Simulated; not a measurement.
Reactions of C$_{2}$H$_{3}$NSSi (`N#C[SiH]1CS1`).

Program: an electronic-structure code. Geometries: PBE0-D4/def2-TZVP. ΔE: electronic, gas phase. CBS: MP2 limit from def2 TZ/QZ plus the TZ coupled-cluster correction, frozen cores. This one scheme is used for every species, atoms too. No spin–orbit coupling; open shells (•) take unrestricted orbitals. Spin–orbit coupling would lower the free atoms: a little for C, S, Si. For Ga, Ge, Se outer-core shells are correlated without core-valence functions, so the limit isn't a true one: a few kJ/mol of doubt a bond, and 10 to 20 or more in all where bonds break to atoms. Scalar relativity is left out up to krypton. One conformer a species, not always the lowest.

(1) Order these by ΔE at CCSD(T)/CBS, lowest first. (An estimate is asked.)
A. `N#C[SiH]1CS1` + H–F → `F[SiH]1CS1` + `C#N`
B. `N#C[SiH]1CS1` → 2 C• + 3 H• + N• + S• + Si•
C. `N#C[SiH]1CS1` + `[OH][GaH2]` → `N#[C][GaH][OH]` + `C1[SiH2]S1`
D. `N#C[SiH]1CS1` + H₂O → `O[SiH]1CS1` + `C#N`
E. `N#C[SiH]1CS1` + H₂Se → `[SeH][SiH]1CS1` + `C#N`
F. `N#C[SiH]1CS1` + H₂ → `C1[SiH2]S1` + `C#N`
G. `N#C[SiH]1CS1` + `[CH3][GeH3]` → `[CH3][GeH2][C]#N` + `C1[SiH2]S1`

Largest T1 diagnostic: 0.015, for `N#[C][GaH][OH]`.

Results:

(1) A (-96.7 kJ/mol), D (-65.4 kJ/mol), E (-36.4 kJ/mol), C (-15.1 kJ/mol), G (+1.0 kJ/mol), F (+14.1 kJ/mol), B (+3189.7 kJ/mol).

Wall times of runs on species here (2 to 9 atoms): PBE0-D4/def2-TZVP relaxation (14 runs), 0.15 to 61 s each on 2 to 4 threads; PBE0-D4/def2-TZVP vibrational analysis (13 runs), 0.15 s to 4.5 min each on 2 threads. They ran on various AMD EPYC, Arm Neoverse and Intel Xeon processors (where recorded). Some hosts were shared, and the program was a development build.
